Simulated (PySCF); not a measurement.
# Radial density of Ra⁵³⁺ (radium, charge +53)

UHF, [Ar] 3d10 4s2 4p5, 2P determinant. All numbers are calculated (PySCF 2.14, no relativity, point nucleus, in an even-tempered Gaussian basis (17 s from 7.2 bohr⁻², ratio 2.5; 11 p from 9.3 bohr⁻², ratio 2.5; 8 d from 17 bohr⁻², ratio 2.5; 4 f from 48 bohr⁻², ratio 2.7; 4 g from 72 bohr⁻², ratio 2.7)).

| r (bohr) | 4πr²ρ (e/bohr) | 4πr²(ρα − ρβ) |
| --- | --- | --- |
| 0.000313 | 0.5731 | 0.0000 |
| 0.000526 | 1.562 | 0.0000 |
| 0.000885 | 4.148 | 0.0000 |
| 0.00149 | 10.55 | 0.0002 |
| 0.00251 | 24.98 | 0.0007 |
| 0.00421 | 52.38 | 0.0042 |
| 0.00709 | 90.01 | 0.0241 |
| 0.0119 | 113.8 | 0.1214 |
| 0.0201 | 106.3 | 0.4456 |
| 0.0337 | 128.0 | 0.8550 |
| 0.0567 | 156.7 | 0.2280 |
| 0.0954 | 125.7 | 0.8141 |
| 0.161 | 128.0 | 0.8014 |
| 0.270 | 38.94 | 2.7192 |
| 0.454 | 14.92 | 2.0979 |
| 0.764 | 0.1237 | 0.0141 |

A non-relativistic calculation at this Z misses sizeable relativistic shifts. Spin-orbit coupling, absent here, splits the open shell strongly.
